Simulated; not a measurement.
Consider the ligand exchange at a B–Cl bond: `NCB(O)Cl` + NH₃ → `NCB(N)O` + HCl.

Calculated with an electronic-structure code (gas phase, PBE0-D4/def2-TZVP geometries, no zero-point term in ΔE). CBS: MP2 limit from def2 TZ/QZ plus the TZ coupled-cluster correction, frozen cores. This one scheme is used for every species. DFT in def2-TZVPP. B3LYP here is the variant with VWN-RPA as its local correlation; programs differ in this. Each species was taken in one conformer, which may not be the lowest.

`NCB(O)Cl`:

```xyz
10

N     0.795    0.935    1.017
C    -0.271    0.463    0.155
B     0.051   -0.861   -0.630
O    -0.554   -1.214   -1.782
Cl    1.196   -2.034    0.029
H     1.222    0.163    1.513
H     0.454    1.594    1.704
H    -1.221    0.249    0.685
H    -0.521    1.246   -0.574
H    -1.151   -0.540   -2.118
```

NH₃:

```xyz
4

N    -0.055   -0.275   -0.026
H    -0.728    0.188    0.572
H     0.860   -0.112    0.374
H    -0.077    0.199   -0.921
```

`NCB(N)O`:

```xyz
12

N    -1.279   -1.229   -0.089
C    -0.813    0.134    0.197
B     0.769    0.191    0.034
N     1.477    1.395   -0.108
O     1.447   -0.995    0.058
H    -1.322   -1.386   -1.088
H    -2.209   -1.392    0.274
H    -1.034    0.347    1.250
H    -1.333    0.912   -0.380
H     1.033    2.294   -0.147
H     2.480    1.424   -0.162
H     0.783   -1.695    0.162
```

HCl:

Cartesian coordinates in Å:
```
Cl 0.235 -0.577 -0.142
H -0.235 0.577 0.142
```

| level | ΔE (kJ/mol) |
| --- | --- |
| PBE-D4 | -28.9 |
| r2SCAN-D4 | -28.6 |
| B3LYP | -33.0 |
| MP2/CBS(def2) | -26.4 |

(1) What does CCSD(T)/CBS give? (An estimate is asked.)

Largest T1 diagnostic among the species: 0.011.

## Answers

(1) The program gave: -29.5 kJ/mol. The listed levels differ from it by 0.6, 0.9, -3.5, 3.1 kJ/mol.

CCSD(T)/CBS has its own doubt, a few kJ/mol and more with outer-core shells, so smaller differences from it don't rank the levels.

Wall times of runs on species here (2 to 12 atoms): PBE0-D4/def2-TZVPP single point (4 runs), 0.2 to 2.4 s each; PBE-D4/def2-TZVPP single point (4 runs), 0.25 to 2.3 s each; r2SCAN-D4/def2-TZVPP single point (4 runs), 0.6 to 4.1 s each; PBE0-D4/def2-TZVP vibrational analysis (3 runs), 1.5 s to 2.2 min each; PBE0-D4/def2-TZVP relaxation (4 runs), 0.65 to 34 s each; CCSD(T)/def2-TZVPP single point (4 runs), 0.25 s to 2.4 min each. They ran on 2 to 4 threads of various AMD EPYC and Arm Neoverse processors (where recorded). Some hosts were shared with other jobs. The program was a development build.
